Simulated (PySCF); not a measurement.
## A small calculation by hand: oscillator strength and radiative lifetime

Al(F)2(OH)(SH2) (AlF2H3OS), SMILES S.[Al]([F])([F])[OH] (of its parts, which are bonded in the computed structure), neutral, multiplicity 1.

Geometry: PBE0-D3(BJ)/def2-SVP. The structure was generated by enumeration; whether it is a known compound was not checked. Other conformers were not sampled.

TDDFT-PBE/def2-SVPD (PySCF 2.14.0) puts the first singlet state with f over 0.02 at 6.56 eV (vertical), with the transition dipole (-0.308, -0.176, -0.033) in atomic units.

### Question
Find the oscillator strength, the wavelength and the radiative lifetime that this transition would have in vacuum if emission retraced absorption.

### Answer

|μ|² = 0.1269 au, so |μ| = 0.91 D. ΔE = 6.56/27.211 = 0.2411 hartree. f = (2/3) ΔE |μ|² = 0.020 (the program prints 0.020).
λ = 1239.84/6.56 = 189 nm; ν = 52910 cm⁻¹.
Einstein's coefficient A = 0.6670 ν² f s⁻¹ (ν in cm⁻¹) = 3.8e7 s⁻¹, so τ = 1/A = 26 ns. This state is S4; the lower singlets have f = 0.003, 0.011, 0.002. The figure is the radiative limit of this one transition; relaxation, internal conversion, crossing to triplets and a medium change what is measured.
